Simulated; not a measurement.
Input (MP2/def2-TZVP):

Input:
```yaml
crystal:
  periodic: [false, false, false]
  atoms:
    - {symbol: Re, position_ang: [-0.00000000, -0.00000000, -0.40844463]}
    - {symbol: Cl, position_ang: [0.00000000, 0.00000000, 1.80196162]}
basis:
  gaussian:
    orbitals: def2-TZVP
magnetization: {spin_polarized: true, initial_magnetization: 4}
correlation: {method: mp2, electrons: outside_noble_gas}
relax: {f_tol: 0.003, max_steps: 100}
```

End of the output:

```
mean field: 0.18 GiB planned
mean field evaluation 128: about -14614.2951 eV, gradient 5.0e-2 eV
mean field evaluation 160: about -14613.6917 eV, gradient 2.1e0 eV
mean field evaluation 192: about -14612.4135 eV, gradient 1.1e1 eV
mean field -14614.29507875 eV, -537.0654382191 hartree, gradient 2.8e-6 eV, S^2 6.649247; 13 other end points of the search recorded, 0 dependent functions left out
9 core orbitals not correlated
reference -14614.29507875 eV, -537.0654382191 hartree; 9, 5 occupied and 59, 63 virtual orbitals, 648 factors
densities: 0.16 GiB planned
second order -8.04448000 eV of doubles, -0.00000000 eV of singles
the calculation of the forces begins
Total energy: -14622.33955876 eV, -537.3610674065 hartree
Atom 0 at    -0.000000     0.000000    -0.416240 Å, force     0.000000    -0.000000    -0.000429 eV/Å
Atom 1 at     0.000000    -0.000000     1.809757 Å, force    -0.000000     0.000000     0.000429 eV/Å
Dipole moment:    -0.000000    -0.000000    -0.622257 e Å
Checks for a lower state left out: cluster_reference
```

The spin state was set by rule; other spins were not relaxed.

The determinant is spin-contaminated: <S^2> is 6.65 against 6.00 for a pure state.
